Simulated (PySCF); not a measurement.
**`InChI=1S/C7H12O2/c1-3-5-6-9-7(8)4-2/h4H,2-3,5-6H2,1H3`**

Geometry (Å), atoms numbered from 1 in this order:
```xyz
21

C     4.249    0.869    0.168
C     3.313   -0.006    0.506
C     2.024   -0.063   -0.218
O     1.718    0.635   -1.153
O     1.233   -1.012    0.303
C    -0.061   -1.167   -0.277
C    -1.045   -0.135    0.269
C    -2.447   -0.340   -0.297
C    -3.412    0.724    0.214
H     5.194    0.931    0.681
H     4.078    1.554   -0.646
H     3.427   -0.715    1.312
H     0.021   -1.069   -1.364
H    -0.372   -2.182   -0.019
H    -1.068   -0.209    1.358
H    -0.684    0.861    0.003
H    -2.812   -1.330   -0.014
H    -2.405   -0.299   -1.387
H    -3.073    1.715   -0.077
H    -4.406    0.567   -0.198
H    -3.480    0.690    1.299
```

Computed, not measured: GIAO B3LYP/pcSseg-1 magnetisability, rotational g tensor and spin-rotation constants, non-relativistic, gas phase (PySCF 2.14.0). Geometry: GFN2-xTB.

(1) How diamagnetic is it, and how anisotropic?

(2) Split it along the inertial axes a, b, c into diamagnetic and paramagnetic parts about the centre of mass, with the quadrupole moment.

(3) And the rotational g tensor?

Results:

(1) Isotropic -1360 × 10⁻³⁰ J/T², or -81.9 × 10⁻⁶ cm³/mol; principal values -1594, -1305, -1180 × 10⁻³⁰ J/T², anisotropy 368 × 10⁻³⁰ J/T² (root of half the summed squared differences of the principal values). The susceptibility is in cgs units.

(2) 
| axis | χ (10⁻⁶ cm³/mol) | diamagnetic (10⁻⁶ cm³/mol) | paramagnetic (10⁻⁶ cm³/mol) | summed x² of all electrons (Å²) | quadrupole Θ (D Å) |
| --- | --- | --- | --- | --- | --- |
| a | -81.9 | -390.5 | 308.5 | 453.6 | +9.70 |
| b | -78.7 | -2078.0 | 1999.4 | 55.8 | -4.59 |
| c | -85.1 | -2160.9 | 2075.8 | 36.2 | -5.11 |

Anisotropies 2χaa − χbb − χcc = -0.1 and 2χbb − χaa − χcc = +9.7 × 10⁻⁶ cm³/mol. Θ is traceless in Buckingham's convention.

(3) 
| axis | rotational constant (GHz) | g | nuclear part | electronic part |
| --- | --- | --- | --- | --- |
| a | 4.5840 | -0.0417 | 0.6228 | -0.6645 |
| b | 0.6286 | -0.0042 | 0.5863 | -0.5905 |
| c | 0.6026 | -0.0021 | 0.5855 | -0.5877 |

Asymmetric top; isotopes 12C, 1H, 16O; no vibrational averaging.

Cost: the PySCF run behind this (21 atoms in its input) took 35 s of wall time on one thread of Intel Xeon 6975P-C, with a peak memory of 1 GiB. The host was shared, so the time is rough.
